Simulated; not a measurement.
ScMe3 (C₃H₉Sc), relaxed as a singlet with RKS PBE0-D4/def2-SVP, starting from the GFN2-xTB geometry. Force threshold 0.02 eV/Å.

Start:

```xyz
13

Sc   -0.0121    0.0088   -0.0006
C     0.5519   -0.3341   -2.2243
H     0.8756   -1.3607   -2.4658
H     1.3805    0.3037   -2.5807
H    -0.2647   -0.1291   -2.9382
C    -0.8251    2.0622    0.7103
H    -0.1673    2.5788    1.4318
H    -1.7976    2.0086    1.2302
H    -0.9831    2.8008   -0.0930
C     0.2663   -1.7267    1.5143
H    -0.0632   -1.5038    2.5425
H     1.3138   -2.0575    1.6275
H    -0.2751   -2.6510    1.2460
```

```csv
step,energy (eV),largest force component (eV/Å),SCF passes
1,-23942.5037,0.806,16
2,-23942.8481,0.485,19
3,-23942.8636,0.144,20
4,-23942.8654,0.017,21
```

Force components are those of the run's own axes.

End:

```
atom   x (Å)   y (Å)   z (Å)
 Sc1  -0.002   0.002   0.000
  C2   0.519  -0.311  -2.094
  H3   0.842  -1.348  -2.307
  H4   1.343   0.356  -2.413
  H5  -0.330  -0.089  -2.770
  C6  -0.772   1.932   0.659
  H7  -0.091   2.414   1.387
  H8  -1.747   1.834   1.175
  H9  -0.914   2.648  -0.172
 C10   0.247  -1.622   1.434
 H11  -0.091  -1.357   2.453
 H12   1.308  -1.932   1.516
 H13  -0.311  -2.529   1.131
```

By distances, no bond broke or formed. The bond that changes most is Sc1–C10, from 2.32 to 2.18 Å (atoms count from 1).

No frequencies were taken in this run, so the end may be a saddle point.

Hardware: 4 threads of Intel Xeon on a shared host. Wall time 28 s.
